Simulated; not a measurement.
Calculated with an electronic-structure code (gas phase, PBE0-D4/def2-TZVP geometries, no zero-point term in ΔE). CCSD(T)/CBS is the MP2 limit (def2-TZVPP, def2-QZVPP) plus CCSD(T) − MP2 in def2-TZVPP, frozen cores. Functionals use def2-TZVPP. For Ge outer-core shells are correlated without core-valence functions, which leaves a few kJ/mol of doubt a bond. Scalar relativity is left out up to krypton. Each species was taken in one conformer, which may not be the lowest.

Reaction (substitution at a C–Ge bond): `[CH3][GeH2][GeH3]` + `OB(S)Cl` → `CSB(O)Cl` + digermane

`[CH3][GeH2][GeH3]`:

```xyz
11

C    -0.791    0.826    1.395
Ge   -0.638   -0.629    0.094
Ge    1.251   -0.271   -1.382
H    -0.933    1.777    0.882
H     0.114    0.886    2.001
H    -1.643    0.653    2.054
H    -1.929   -0.719   -0.744
H    -0.462   -1.972    0.830
H     2.558   -0.195   -0.573
H     1.089    1.053   -2.149
H     1.385   -1.409   -2.408
```

`OB(S)Cl`:

Z-matrix (Å, degrees):
```
B
S 1 1.800
Cl 1 1.770 2 117.6
O 1 1.348 2 121.5 3 180.0
H 2 1.344 1 94.9 3 -180.0
H 4 0.962 1 113.2 2 -180.0
```

`CSB(O)Cl`:

Cartesian coordinates in Å:
```
C 0.990 -1.185 -0.005
S 1.116 0.518 0.596
B -0.503 1.156 0.183
O -1.437 0.389 -0.423
Cl -0.852 2.845 0.597
H 1.948 -1.661 0.200
H 0.199 -1.719 0.517
H 0.799 -1.201 -1.077
H -2.260 0.859 -0.587
```

`[GeH3][GeH3]`:

Z-matrix (Å, degrees):
```
Ge
Ge 1 2.420
H 1 1.537 2 110.3
H 1 1.537 2 110.4 3 120.0
H 1 1.537 2 110.3 3 -120.0
H 2 1.537 1 110.4 3 -179.4
H 2 1.537 1 110.3 3 -59.4
H 2 1.537 1 110.3 3 60.6
```

Q: Is it downhill or uphill in electronic energy at CCSD(T)/CBS, and by how much? (Best estimate.)

A: the program gave: Uphill: ΔE = +36.2 kJ/mol.

Q: What do these levels give: r2SCAN-D4, ωB97M-V, PBE, CCSD(T)/def2-TZVPP, MP2/def2-QZVPP, MP2/CBS(def2)? (Estimate.)

A: the program gave: r2SCAN-D4 32.9, ωB97M-V 34.2, PBE 31.6, CCSD(T)/def2-TZVPP 39.0, MP2/def2-QZVPP 38.4, MP2/CBS(def2) 37.7 kJ/mol.

Largest T1 diagnostic among the species: 0.012.

In def2-TZVPP, CCSD(T) changes the Hartree–Fock value by +5.4 kJ/mol (the triples alone add −0.7 kJ/mol) and MP2 changes it by +6.9 kJ/mol.

Wall-clock times of runs on species here (6 to 11 atoms): PBE0-D4/def2-TZVPP single point (4 runs), 2.3 to 3.7 s each on 2 to 4 threads; CCSD(T)/def2-QZVPP single point, 6.5 s on one NVIDIA H100 GPU, with 2 threads; B97M-V/def2-TZVPP single point (3 runs), 6.5 to 10 s each on 2 to 4 threads; MP2/def2-QZVPP single point (3 runs), 13 to 28 s each on 2 to 4 threads; PBE0-D4/def2-TZVP relaxation (4 runs), 11 to 28 s each on 2 to 4 threads; PBE0-D4/def2-TZVP vibrational analysis (3 runs), 72 s to 2.5 min each on 2 to 4 threads. The processor was Arm Neoverse V1 (where recorded). Some hosts and some GPUs were shared with other jobs. The program was a development build.
